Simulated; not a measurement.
The input (input.yaml):

```yaml
crystal:
  periodic: [false, false, false]
  atoms:
    - { symbol: Si, position_ang: [0.0, 0.0, 0.0] }
    - { symbol: H, position_ang: [0.8436, 0.0, 1.4296] }
    - { symbol: O, position_ang: [1.8237, 0.0, 0.457] }
    - { symbol: H, position_ang: [2.14, -0.9521, 0.3404] }
    - { symbol: O, position_ang: [-0.7913, 1.3709, -0.5594] }
    - { symbol: H, position_ang: [-1.7491, 1.1401, -0.7818] }
    - { symbol: O, position_ang: [-0.7913, -1.3709, -0.5594] }
    - { symbol: H, position_ang: [-1.2459, -1.8365, 0.2129] }
basis:
  gaussian: { orbitals: def2-SVP }
hamiltonian:
  xc: pbe0
  dispersion: d4
relax:
  f_tol: 0.15
  max_steps: 25
  restrain:
    - { distance: [1, 2], at: 1.01, k: 30.0 }
    - { distance: [0, 1], at: 2.66, k: 30.0 }
    - { distance: [0, 2], at: 2.88, k: 30.0 }
```

Run as:

```bash
$ dft run input.yaml --threads 1 --pin off --max-ram 2048MiB --backend cpu --events-out ev --progress --plain --runs-dir out
```

Hardware: 1 thread of Arm Neoverse V2 (shared host).

Problem. Roughly how long does this run take, and how much memory?

Solution. 30 s, with a peak of 0.15 GiB, for 14 ionic steps.
